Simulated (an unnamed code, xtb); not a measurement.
Breaking the Si3–H4 bond in CdH4Si (SMILES [SiH3][CdH]) (multiplicity 1 held, fragments rigid). Energies count from the point at 1.487 Å.
Geometry at that point (charge 0, multiplicity 1):
```
atom    x (Å)    y (Å)    z (Å)
----  -------  -------  -------
Cd    -0.5664  -0.3105  -0.0798
H     -2.0453  -1.1213  -0.2881
Si     1.6349   0.8963   0.2303
H      2.2491   0.5938   1.5500
H      1.4709   2.3720   0.1537
H      2.6257   0.5132  -0.8099
```

R- and RO- levels are restricted; in cc, def2 and unpolarised 6-31G sets they are followed outwards from rest. Unrestricted levels (U-) break spin symmetry where that is lower. Active spaces are followed from a long bond inwards. Levels need not reach the same state.

Frozen-core correlation.

Codes used: unnamed code (Gaussian orbitals); xtb for the GFN methods.  In def2 rows elements past Kr take small-core potentials, without spin–orbit coupling. The GFN methods have no spin term and hold the electronic entropy of 300 K.

| level | energy at R = 4.758 Å (kcal/mol) |
|---|---|
| GFN2-xTB | 88.36 |
| U-HF/def2-TZVPP | 70.39 |
| R-PBE/def2-TZVPP | 111.99 |
| R-r2SCAN/def2-TZVPP | ___ |
| U-B3LYP/def2-TZVPP | 89.50 |
| U-MP2/def2-TZVPP | 87.92 |
| R-CCSD/def2-TZVPP | 101.22 |
| CASSCF(2,2)/def2-TZVPP | ___ |
| FIC-MRCISD on CASSCF(2,2)/def2-TZVPP | 88.56 |

At this distance R-CCSD ends too high (101.22 kcal/mol, against 88.56 from FIC-MRCISD): this is a failure of coupled cluster on a closed-shell reference for a broken bond, not the bond's true energy.

**Question.** Complete the blanks.

**Answer.** 
- R-r2SCAN/def2-TZVPP, energy at R = 4.758 Å (kcal/mol): 120.33
- CASSCF(2,2)/def2-TZVPP, energy at R = 4.758 Å (kcal/mol): 80.68

Doubts at one or more of the structures used: a spin-contaminated determinant (U-HF/def2-TZVPP, U-B3LYP/def2-TZVPP, U-MP2/def2-TZVPP); a restricted determinant that unrestricted orbitals would lower (R-PBE/def2-TZVPP, R-r2SCAN/def2-TZVPP, R-CCSD/def2-TZVPP); other coupled-cluster roots lie near (R-CCSD/def2-TZVPP); T1 above 0.05 (R-CCSD/def2-TZVPP).

The unnamed code is a program for electronic structure.
